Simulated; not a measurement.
Reactions of CH6BNO, SMILES `BNCO`.

Program: an electronic-structure code. Geometries: PBE0-D4/def2-TZVP. ΔE: electronic, gas phase. CCSD(T)/CBS is the MP2 limit (def2-TZVPP, def2-QZVPP) plus CCSD(T) − MP2 in def2-TZVPP, frozen cores. This one scheme is used for every species. Elements past krypton have def2 core potentials. For Ge, I outer-core shells are correlated without core-valence functions, which leaves a few kJ/mol of doubt a bond. Scalar relativity is left out up to krypton. Each species was taken in one conformer, which may not be the lowest.

Order these by ΔE at CCSD(T)/CBS, lowest first. (An estimate is asked.)
A. `BNCO` + `N=CF` → `OC/N=C\F` + `BN`
B. `BNCO` + `OB[SiH](F)[AlH2]` → `OCNBF` + `OB[SiH2][AlH2]`
C. `BNCO` + `CC1=CC1C` → `CBNCO` + `CC1C=C1`
D. `BNCO` + `[CH3][AlH][CH2][GeH3]` → `B[CH2][AlH][CH3]` + `OC[NH][GeH3]`
E. `BNCO` + `Cl[Si](Cl)(Cl)I` → `OCNBCl` + `Cl[SiH](Cl)I`
F. `BNCO` + `CC(N)(O)S` → `OBNCO` + `CC(N)S`

F (-148.1 kJ/mol), C (-22.6 kJ/mol), B (-13.0 kJ/mol), A (+0.3 kJ/mol), E (+11.5 kJ/mol), D (+109.3 kJ/mol).

Largest T1 diagnostic: 0.015, for `OB[SiH2][AlH2]`.

Wall-clock times of runs on species here: CCSD(T)/def2-TZVPP single point (19 runs), 2.1 s to 7.8 min each. They ran on 2 to 4 threads of various AMD EPYC and Arm Neoverse processors (where recorded), plus one NVIDIA H100 GPU for one of the runs. Some shared hosts and GPUs; development build.
